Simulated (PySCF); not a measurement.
H₃BN, charge -1, singlet, at a GFN2-xTB geometry (a state made from the parent by changing its charge); CAMB3LYP/def2-SVP (PySCF).

PySCF was given this input:
```python
from pyscf import gto, scf, dft

mol = gto.M(
    atom='''
B    -0.627947    0.205812    0.002118
N     0.613496   -0.325453   -0.004063
H    -1.603663   -0.531187   -0.011537
H    -0.936590    1.426773    0.021114
H     1.385512    0.353527    0.008278
''',
    basis='def2-svp',
    charge=-1,
    spin=0,
    verbose=4,
)

mf = dft.RKS(mol)
mf.xc = 'camb3lyp'
mf.kernel()
```

The log (banner, timings and long lists left out):

```
PySCF version 2.14.0

[INPUT] verbose = 4
[INPUT] num. atoms = 5
[INPUT] num. electrons = 16
[INPUT] charge = -1
[INPUT] spin (= nelec alpha-beta = 2S) = 0
[INPUT] symmetry False subgroup None
[INPUT] Mole.unit = angstrom
[INPUT] Symbol           X                Y                Z      unit          X                Y                Z       unit  Magmom
[INPUT]  1 B     -0.627947000000   0.205812000000   0.002118000000 AA   -1.186647850742   0.388928313149   0.004002439932 Bohr   0.0
[INPUT]  2 N      0.613496000000  -0.325453000000  -0.004063000000 AA    1.159339418516  -0.615017036418  -0.007677957244 Bohr   0.0
[INPUT]  3 H     -1.603663000000  -0.531187000000  -0.011537000000 AA   -3.030483866098  -1.003797950929  -0.021801770299 Bohr   0.0
[INPUT]  4 H     -0.936590000000   1.426773000000   0.021114000000 AA   -1.769898591006   2.696210211924   0.039899677394 Bohr   0.0
[INPUT]  5 H      1.385512000000   0.353527000000   0.008278000000 AA    2.618238222298   0.668069207639   0.015643152859 Bohr   0.0

nuclear repulsion = 26.7727119013866
number of shells = 21
number of NR pGTOs = 69
number of NR cGTOs = 43
basis = def2-svp
ecp = {}

******** <class 'pyscf.dft.rks.RKS'> ********
method = RKS
initial guess = minao
damping factor = 0
level_shift factor = 0
DIIS = <class 'pyscf.scf.diis.CDIIS'>
diis_start_cycle = 1
diis_space = 8
diis_damp = 0
SCF conv_tol = 1e-09
SCF conv_tol_grad = None
SCF max_cycles = 50
direct_scf = True
direct_scf_tol = 1e-13
XC library pyscf.dft.libxc version 7.1.2
    S. Lehtola, C. Steigemann, M. J. T. Oliveira, and M. A. L. Marques,  SoftwareX 7, 1–5 (2018)
XC functionals = camb3lyp
    T. Yanai, D. P. Tew, and N. C. Handy,  Chem. Phys. Lett. 393, 51 (2004)
radial grids:
    Treutler-Ahlrichs [JCP 102, 346 (1995); DOI:10.1063/1.469408] (M4) radial grids

becke partition: Becke, JCP 88, 2547 (1988); DOI:10.1063/1.454033
pruning grids: <function nwchem_prune>
grids dens level: 3
symmetrized grids: False
atomic radii adjust function: <function treutler_atomic_radii_adjust>
small_rho_cutoff = 0
Set gradient conv threshold to 3.16228e-05
Initial guess from minao.
tot grids = 57376
init E= -81.159594631981
  HOMO = -0.293821980600226  LUMO = -0.0150967122581793  gap/eV = 7.58450
cycle= 1 E= -81.1902748646115  delta_E= -0.0307  |g|= 0.617  |ddm|= 2.12
  HOMO = 0.132240105845253  LUMO = 0.388780317395335  gap/eV = 6.98081
cycle= 2 E= -81.1098321551243  delta_E= 0.0804  |g|= 0.876  |ddm|= 2.25
  HOMO = -0.0246464009600325  LUMO = 0.329691407449352  gap/eV = 9.64202
cycle= 3 E= -81.2945856546295  delta_E= -0.185  |g|= 0.0643  |ddm|= 1.37
  HOMO = -0.0334362537189494  LUMO = 0.319520172067861  gap/eV = 9.60443
cycle= 4 E= -81.2958613111479  delta_E= -0.00128  |g|= 0.0236  |ddm|= 0.0919
  HOMO = -0.0348029287544076  LUMO = 0.322320607266961  gap/eV = 9.71783
cycle= 5 E= -81.2960205843192  delta_E= -0.000159  |g|= 0.004  |ddm|= 0.0345
  HOMO = -0.035487048576782  LUMO = 0.322075400205994  gap/eV = 9.72977
cycle= 6 E= -81.2960268090314  delta_E= -6.22e-06  |g|= 0.000848  |ddm|= 0.0132
  HOMO = -0.0355971333573355  LUMO = 0.322063245343834  gap/eV = 9.73243
cycle= 7 E= -81.2960271854278  delta_E= -3.76e-07  |g|= 0.000138  |ddm|= 0.00398
  HOMO = -0.0356157042530842  LUMO = 0.322064462484401  gap/eV = 9.73297
cycle= 8 E= -81.2960271954043  delta_E= -9.98e-09  |g|= 2.78e-05  |ddm|= 0.000618
  HOMO = -0.0356186620748815  LUMO = 0.322067384149849  gap/eV = 9.73313
cycle= 9 E= -81.296027195671  delta_E= -2.67e-10  |g|= 3.86e-06  |ddm|= 7.73e-05
  HOMO = -0.0356205656522475  LUMO = 0.32206649232633  gap/eV = 9.73316
Extra cycle  E= -81.2960271956725  delta_E= -1.49e-12  |g|= 4.25e-06  |ddm|= 1.43e-05
converged SCF energy = -81.2960271956725
```
